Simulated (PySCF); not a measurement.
C2H5Zn (SMILES C[CH2][Zn]), doublet, geometry from GFN2-xTB (such geometries of metal compounds can be far from the true shape) (the spin is typed, not shown lowest).

Input for PySCF:
```python
from pyscf import gto, scf, dft, solvent

mol = gto.Mole()
mol.atom = '''
    Zn    0.436159    0.704967    0.497403
    C    -0.022510   -1.218253   -0.526155
    C    -1.406435   -1.164168   -1.134267
    H     0.051036   -2.010322    0.218548
    H     0.739031   -1.371355   -1.290342
    H    -1.483721   -0.366389   -1.873445
    H    -2.168552   -1.002417   -0.371494
    H    -1.648897   -2.104011   -1.642814
'''
mol.basis = '6-31g*'
mol.charge = 0
mol.spin = 1
mol.verbose = 4
mol.build()

mf = dft.UKS(mol)
mf.xc = 'pbe0'
mf = mf.PCM()
mf.with_solvent.method = 'IEF-PCM'
mf.with_solvent.eps = 1.8819
mf.kernel()
```

Task: Estimate the nuclear repulsion energy that PBE0/6-31G*, IEF-PCM(n-hexane) in PySCF returns for this input.

Result: 135.6837 Eh

Task: What is the computed total energy (PBE0/6-31G*, IEF-PCM(n-hexane))?

Result: -1857.874558 Ha

Task: Give the dipole moment at the level PBE0/6-31G*, IEF-PCM(n-hexane).

Result: 0.11 D

Task: Predict the <S^2> from PBE0/6-31G*, IEF-PCM(n-hexane).

Result: 0.761

Task: Estimate the HOMO energy that PBE0/6-31G*, IEF-PCM(n-hexane) returns for this input.

Result: -4.46 eV

These values belong to the state on which the SCF converged, which isn't shown to be the lowest.

Task: Roughly what does it cost on one core?

Result: roughly 50 core-seconds.
